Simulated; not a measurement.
A geometry optimisation was started from the structure below. [C2H5O]+ (intended: SMILES CC=[OH+]), all coordinates scaled by 1.25.

```xyz
8

C      0.9736    -0.2509     0.0490
C     -0.5891     0.6298     0.1191
O     -2.0034     0.0706    -0.2317
H      1.6036    -0.1669     1.2656
H      1.8411     0.4269    -0.7709
H      0.8717    -1.5512    -0.3420
H     -0.5978     1.9413     0.5120
H     -2.0998    -1.0996    -0.6010
```
Charge +1, spin multiplicity 1.

Level of theory: PBE/def2-TZVP, restricted as run.

After 9 energy evaluations the energy has fallen by 622.6 kJ/mol and the intended bonds are there. Against the start: Newly counted as bonds: C1–H4 (1.37 → 1.11 Å), C1–H5 (1.37 → 1.11 Å), C1–H6 (1.36 → 1.10 Å), C2–H7 (1.37 → 1.10 Å), O3–H8 (1.23 → 0.99 Å). The end point (Cs): minimum.

Final geometry:
```xyz
8

C      0.7800    -0.2141     0.0340
C     -0.4668     0.5173     0.0969
O     -1.6217     0.0638    -0.1840
H      1.2698    -0.1413     1.0268
H      1.4718     0.3474    -0.6273
H      0.6904    -1.2594    -0.2864
H     -0.4973     1.5713     0.4087
H     -1.6264    -0.8849    -0.4686
```

Bonds are judged by distance (1.2 times the sum of covalent radii, 1.32 for bridging hydrogen, 1.5 where pieces are held stiffly; atoms across a flat four-ring of two O, N, S or halogen bridges, and doubly bridged s-block atoms, are not joined).
